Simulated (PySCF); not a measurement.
Isomers of C5H5B. Method used: PBE0-D3(BJ)/def2-SVP geometry optimisation, gas phase in PySCF 2.14.0. Energies are electronic, without zero-point or thermal terms, for one conformer each. No frequencies were run at this level. Point groups hold within 0.08 Å.

Question: Rank from lowest to highest electronic energy at this level (kcal/mol).
A. `BC#CC#CC`
B. `C#CBC#CC`

Answer: B (0.0), A (5.4).

```
  SMILES      E (Eh)  E rel (kcal/mol)  dipole (D)  point group      A, B, C (MHz)
C#CBC#CC  -217.83740               0.0        1.96            –  16038, 1347, 1253
BC#CC#CC  -217.82884               5.4        3.18            –  93501, 1156, 1150
```

How do the relative energies change in single points at B97-2/pcSseg-2 (no added dispersion term) on the same geometries?

| SMILES | PBE0-D3(BJ)/def2-SVP (kcal/mol) | B97-2/pcSseg-2 (kcal/mol) | shift |
| --- | --- | --- | --- |
| C#CBC#CC | 0.0 | 0.0 | 0.0 |
| BC#CC#CC | 5.4 | 6.3 | +0.9 |

Each column counts from its own lowest isomer. The order is unchanged; the largest shift is 0.9 kcal/mol.

As an exercise, what shares would exp(−E/RT) give at 2000 K from these electronic energies alone (no entropy, no degeneracies)?

RT = 3.974 kcal/mol: C#CBC#CC 79.4 %, BC#CC#CC 20.6 %.

Wall times with 11 atoms in the input: PBE0-D3(BJ)/def2-SVP geometry optimisation (2 runs), 14 to 22 s each; B97-2/pcSseg-2 NMR shielding (2 runs), 27 to 31 s each. They ran on one thread of Arm Neoverse V1 or Arm Neoverse V2 (where recorded). Each time covers all that its run computed. Some hosts were shared, so the times are rough.
